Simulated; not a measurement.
## Which method gave which barrier?

Saddle point of C2H6F2Si, closed shell (C₂H₆F₂Si (CC[SiH](F)F) → SiH₂F₂ ([F][SiH2][F]) + C₂H₄ (C=C); bonds formed: Si1–H4; bonds broken: Si1–C2, C3–H4), PBE0-D4/def2-TZVP structure:

```
11
angstrom
Si -0.8706 0.6460 -0.2741
C 1.0988 0.0322 -0.2838
C 0.4957 -0.9063 0.5747
H -1.0373 -0.3794 0.9109
F -2.0000 1.6392 -0.8624
F -1.1497 -0.4589 -1.4452
H -0.4157 1.6533 0.7221
H 1.7750 0.7631 0.1362
H 1.2785 -0.2671 -1.3106
H 0.6741 -0.8649 1.6440
H 0.1511 -1.8571 0.1883
```

Basis: def2-TZVPP, with def2-QZVPP for the basis limit; cores frozen in the correlated methods. Extrapolation: Hartree–Fock as exp(−7.88 √X), correlation as X^−2.97. Four methods, as single points on the PBE0-D4 structures, gave these electronic barriers from the start structure: 324.3, 332.3, 350.8, 412.2 kJ/mol.

Task: The methods were, in alphabetical order, BLYP-D4, CCSD(T), HF, PBE0-D4. Which gave which? (Judge from chemistry; the calculation decides.)

Result: The calculation gives: BLYP-D4 324.3; PBE0-D4 332.3; CCSD(T) 350.8; HF 412.2 kJ/mol. For comparison, CCSD(T) at an estimated basis limit (MP2 extrapolated from triple and quadruple zeta, plus CCSD(T) − MP2 in triple zeta) gives 350.2 kJ/mol.

No T1 diagnostic of these runs exceeds 0.016.

Labels in which every atom is bracketed show which atoms are joined, not bond orders.

For scale, one of the runs: CCSD(T)/def2-TZVPP, 250 basis functions, launched by `dft run in.yaml --threads 8 --pin off --events-out ev --progress --plain --max-ram 19148MiB`. The run took 100 s on 8 CPU threads of an Arm Neoverse V1 (shared host), with 5.6 GiB of host memory at its peak.
